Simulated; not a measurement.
Gas-phase electronic energies from the program, PBE0-D4/def2-TZVP geometries. CCSD(T)/CBS adds triple-zeta CCSD(T) − MP2 to the extrapolated MP2 energy (def2 sets, frozen cores). Functionals use def2-TZVPP. B3LYP here is the variant with VWN-RPA as its local correlation; programs differ in this. One conformer a species, not always the lowest. Close contacts that the SMILES don't draw, and that count in the energies: O···B 1.76 Å in `BC(C)CO`.

Reaction (isomerisation): `BC(C)CO` → `CB(C)CO`

```tsv
level	ΔE (kcal/mol)	difference from CCSD(T)/CBS
PBE-D4	-21.7	-0.4
PBE0-D4	-21.9	-0.6
B3LYP-D4	-23.7	-2.4
B2PLYP	-22.6	-1.3
PBE	-22.1	-0.8
r2SCAN	-23.4	-2.1
B3LYP	-24.4	-3.1
HF/def2-TZVPP	-25.7	-4.4
MP2/def2-TZVPP	-19.4	1.9
SCS-MP2/def2-TZVPP	-19.2	2.1
CCSD(T)/def2-TZVPP	-19.9	1.4
HF/def2-QZVPP	-26.0	-4.7
MP2/def2-QZVPP	-20.3	1.0
SCS-MP2/def2-QZVPP	-20.1	1.2
HF/CBS(def2)	-26.0	-4.7
CCSD/CBS(def2)	-22.3	-1.0
CCSD(T)/CBS	-21.3	0
```

Largest T1 diagnostic among the species: 0.010.

In def2-TZVPP, CCSD(T) changes the Hartree–Fock value by +5.8 kcal/mol (the triples alone add +1.0 kcal/mol) and MP2 changes it by +6.3 kcal/mol.

CCSD(T)/CBS has its own doubt, a few kJ/mol and more with outer-core shells, so smaller differences from it don't rank the levels.

Wall-clock times of runs on species here (14 atoms): PBE-D4/def2-TZVPP single point (2 runs), 3.1 to 4.4 s each; CCSD(T)/def2-TZVPP single point (2 runs), 4.2 to 6.5 min each. They ran on 4 threads of Arm Neoverse N1 or Arm Neoverse V2. The hosts were shared, so the times are rough. The program was a development build.
